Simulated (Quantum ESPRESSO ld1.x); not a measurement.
Values are calculated unless marked as measured or tabulated.
The californium ion Cf65+, configuration [Ar] 3d10 4s2 4p3. Code: ld1.x of Quantum ESPRESSO 7.5. Model: scalar-relativistic Kohn-Sham, revPBE, spin-unpolarised, spherical densities, point nucleus.

Unscreened Slater integrals over Kohn-Sham orbitals (hartree).

F0(4p,4p): 3.2520
F2(4p,4p): 1.6770
F0(4p,4s): 3.3318
G1(4p,4s): 2.2105
F0(4p,3d): 4.1014
F2(4p,3d): 1.2232
G1(4p,3d): 0.39445
G3(4p,3d): 0.40365
F0(4p,3p): 4.0349
F2(4p,3p): 1.2994
G0(4p,3p): 0.35901
G2(4p,3p): 0.42872
F0(4s,4s): 3.4227
F0(4s,3d): 4.2553
G2(4s,3d): 0.43294
F0(4s,3p): 4.1829
G1(4s,3p): 0.44418
F0(3d,3d): 7.2762
F2(3d,3d): 3.7373
F4(3d,3d): 2.4119
F0(3d,3p): 6.8227
F2(3d,3p): 3.2796
G1(3d,3p): 3.5659
G3(3d,3p): 2.3671
F0(3p,3p): 6.5685
F2(3p,3p): 3.2671

Derived for the open shells (J is the average intra-shell exchange parameter used in DFT+U). 4p: J = F2/5 = 0.3354 hartree.

The calculation behind this took 0.94 s of wall time on one thread of Intel Xeon at 2.6 GHz. The host was shared with other jobs.
